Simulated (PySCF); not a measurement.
Zero-point energy (kcal/mol) of eight silicon and germanium compounds: PBE-D3(BJ) beside B3LYP-D3(BJ), computed with PySCF for isolated molecules in the bases named; differences from unrounded values. The eight are the first of their class met in an unordered collection, after screening for sound electronic states; none was chosen by its value. Each level has its own optimised geometry.

```
molecule                                                 basis  B3LYP-D3(BJ)  PBE-D3(BJ)  difference
----------------------------------------------------  --------  ------------  ----------  ----------
C₂H₉NSi₂, SMILES [SiH3]N1C[SiH2]C1                    def2-SVP         63.94       62.03       -1.91
C3H5NOSi, SMILES O=C[SiH2]CC#N                        def2-SVP         44.63       43.17       -1.46
Si(H)(Cl)2(vinyl) (C2H4Cl2Si), SMILES C=C[SiH](Cl)Cl  def2-SVP         34.40       33.42       -0.98
C₂H₇ClSi, SMILES Cl[SiH](C)C                          def2-SVP         52.46       51.15       -1.31
C₃H₉NSi, SMILES N(C=C)(C)[SiH3]                       def2-SVP         70.22       68.18       -2.04
ClH5OSi2, SMILES O[Si@@H]([SiH3])Cl                   def2-SVP         31.10       30.12       -0.97
Si(F)(Me)3 (C₃H₉FSi), SMILES [Si](F)(C)(C)C           def2-SVP         70.71       69.01       -1.70
CH₉NO₂Si₂, SMILES CN[SiH2]O[SiH2]O                    def2-SVP         68.39       66.45       -1.94
```

PBE-D3(BJ) lies below B3LYP-D3(BJ) in 8 and above it in 0 of the eight; the mean signed difference is -1.54 and the largest -2.04 kcal/mol.
